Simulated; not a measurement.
Consider the ligand exchange at a Ta–F bond: `[O]=[Ta]([F])([F])[F]` + CH₃OH → `C[O][Ta](=[O])([F])[F]` + H–F.

Calculated with an electronic-structure code (gas phase, PBE0-D4/def2-TZVP geometries, no zero-point term in ΔE). CCSD(T)/CBS adds triple-zeta CCSD(T) − MP2 to the extrapolated MP2 energy (def2 sets, frozen cores). This one scheme is used for every species. DFT in def2-TZVPP. B3LYP here is the variant with VWN-RPA as its local correlation; programs differ in this. def2 core potentials past Kr. For Ta outer-core shells are correlated without core-valence functions, which leaves a few kJ/mol of doubt a bond. Each species was taken in one conformer, which may not be the lowest.

`[O]=[Ta]([F])([F])[F]`:

```xyz
5

O    -0.591   -0.242   -1.581
Ta    0.000    0.000    0.001
F     1.683   -0.802    0.106
F     0.110    1.841    0.290
F    -1.203   -0.798    1.184
```

CH₃OH:

Cartesian coordinates in Å:
```
C 0.045 -0.267 -0.232
O -0.176 1.058 0.194
H 0.043 -0.256 -1.322
H -0.745 -0.951 0.103
H 1.013 -0.658 0.104
H -0.181 1.073 1.153
```

`C[O][Ta](=[O])([F])[F]`:

Cartesian coordinates in Å:
```
C 1.083 -0.910 -0.753
O 0.606 0.059 0.150
Ta -0.959 0.885 0.747
O -2.254 0.194 -0.140
F -1.224 0.526 2.574
F -0.898 2.729 0.379
H 0.257 -1.355 -1.313
H 1.781 -0.438 -1.448
H 1.608 -1.690 -0.197
```

H–F:

```xyz
2

F     0.373    0.264   -0.051
H    -0.373   -0.264    0.051
```

```json
{"level": "LDA (SPW92)", "ΔE (kJ/mol)": "7.9", "difference from CCSD(T)/CBS": "3.7"}
{"level": "B97M-V", "ΔE (kJ/mol)": "20.2", "difference from CCSD(T)/CBS": "16.0"}
{"level": "ωB97M-V", "ΔE (kJ/mol)": "15.1", "difference from CCSD(T)/CBS": "10.9"}
{"level": "B2PLYP", "ΔE (kJ/mol)": "11.9", "difference from CCSD(T)/CBS": "7.7"}
{"level": "PBE-QIDH", "ΔE (kJ/mol)": "8.6", "difference from CCSD(T)/CBS": "4.4"}
{"level": "PBE", "ΔE (kJ/mol)": "18.3", "difference from CCSD(T)/CBS": "14.1"}
{"level": "revPBE", "ΔE (kJ/mol)": "21.9", "difference from CCSD(T)/CBS": "17.7"}
{"level": "PBE0", "ΔE (kJ/mol)": "15.6", "difference from CCSD(T)/CBS": "11.4"}
{"level": "B3LYP", "ΔE (kJ/mol)": "17.6", "difference from CCSD(T)/CBS": "13.4"}
{"level": "HF/def2-SVP", "ΔE (kJ/mol)": "15.3", "difference from CCSD(T)/CBS": "11.1"}
{"level": "HF/def2-TZVPP", "ΔE (kJ/mol)": "18.4", "difference from CCSD(T)/CBS": "14.2"}
{"level": "MP2/def2-TZVPP", "ΔE (kJ/mol)": "0.4", "difference from CCSD(T)/CBS": "-3.8"}
{"level": "CCSD/def2-TZVPP", "ΔE (kJ/mol)": "6.7", "difference from CCSD(T)/CBS": "2.5"}
{"level": "HF/def2-QZVPP", "ΔE (kJ/mol)": "19.6", "difference from CCSD(T)/CBS": "15.4"}
{"level": "MP2/CBS(def2)", "ΔE (kJ/mol)": "0.0", "difference from CCSD(T)/CBS": "-4.2"}
{"level": "CCSD/CBS(def2)", "ΔE (kJ/mol)": "6.3", "difference from CCSD(T)/CBS": "2.1"}
{"level": "CCSD(T)/CBS", "ΔE (kJ/mol)": "4.2", "difference from CCSD(T)/CBS": "0"}
```

(1) What do rigid-rotor, harmonic-oscillator terms from PBE0-D4/def2-TZVP frequencies (298.15 K, 1 bar) make of the CCSD(T)/CBS value? (Estimate.)

Largest T1 diagnostic among the species: 0.020.

Results:

(1) The program gave: ΔZPE = -5.6 kJ/mol, ΔH = +2.0 kJ/mol, ΔS = -5 J/(mol·K), ΔG = +3.6 kJ/mol.

The D4 term adds −6.7 kJ/mol with B3LYP and −3.8 kJ/mol with PBE0; it sums over pairs of atoms, weighted by their polarisabilities, and B3LYP, whose exchange is more repulsive, gets the larger term. In def2-TZVPP, CCSD(T) changes the Hartree–Fock value by −13.8 kJ/mol (the triples alone add −2.1 kJ/mol) and MP2 changes it by −18.0 kJ/mol.

CCSD(T)/CBS has its own doubt, a few kJ/mol and more with outer-core shells, so smaller differences from it don't rank the levels.

Wall-clock times of runs on species here (2 to 9 atoms): PBE0-D4/def2-TZVPP single point (4 runs), 0.15 to 3.7 s each on 2 to 4 threads; B97M-V/def2-TZVPP single point (4 runs), 0.45 to 12 s each on 2 to 4 threads; wB97M-V/def2-TZVPP single point (4 runs), 0.55 to 14 s each on 2 to 4 threads; MP2/def2-QZVPP single point (2 runs), 6.5 to 23 s each on 4 threads; CCSD(T)/def2-TZVPP single point (4 runs), 0.25 s to 8.6 min each on 2 to 4 threads; CCSD(T)/def2-QZVPP single point (2 runs), 0.75 to 87 s each on 2 threads. The processor was Intel Xeon Platinum 8259CL (where recorded). Some hosts were shared with other jobs. The program was a development build.
